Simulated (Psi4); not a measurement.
C6H12, triplet, at the geometry of the source list (a higher spin typed on purpose: for a closed-shell molecule this is an excited state).

Here is a job for Psi4.
```
memory 2 GB

molecule {
0 3
C    -0.67120000    1.11310000   -0.68100000
C     0.74460000    1.25770000   -0.12960000
C     1.45830000   -0.09140000   -0.13530000
C     0.67120000   -1.11310000    0.68100000
C    -0.74460000   -1.25770000    0.12960000
C    -1.45830000    0.09140000    0.13530000
H    -0.62190000    0.78380000   -1.72140000
H    -1.18010000    2.07930000   -0.65940000
H     1.30590000    1.97880000   -0.72800000
H     0.69690000    1.63700000    0.89380000
H     1.55240000   -0.44610000   -1.16420000
H     2.46480000    0.01750000    0.27470000
H     1.18010000   -2.07930000    0.65940000
H     0.62190000   -0.78380000    1.72140000
H    -1.30590000   -1.97880000    0.72800000
H    -0.69690000   -1.63700000   -0.89380000
H    -1.55240000    0.44610000    1.16420000
H    -2.46480000   -0.01750000   -0.27470000
}

set {
  basis sto-3g
  reference uks
}

energy('b3lyp')
print_variables()
```

**Question.** What <S^2> does B3LYP/STO-3G in Psi4 give?

**Answer.** 2.002

**Question.** Estimate the dipole moment that B3LYP/STO-3G returns for this input.

**Answer.** 0.00 D

**Question.** What is the computed number of basis functions (B3LYP/STO-3G)?

**Answer.** 42

**Question.** Estimate the total energy that B3LYP/STO-3G returns for this input.

**Answer.** -232.535753 Ha

**Question.** Predict the nuclear repulsion energy from B3LYP/STO-3G.

**Answer.** 257.4636 Eh

These values belong to the state on which the SCF converged, which isn't shown to be the lowest.
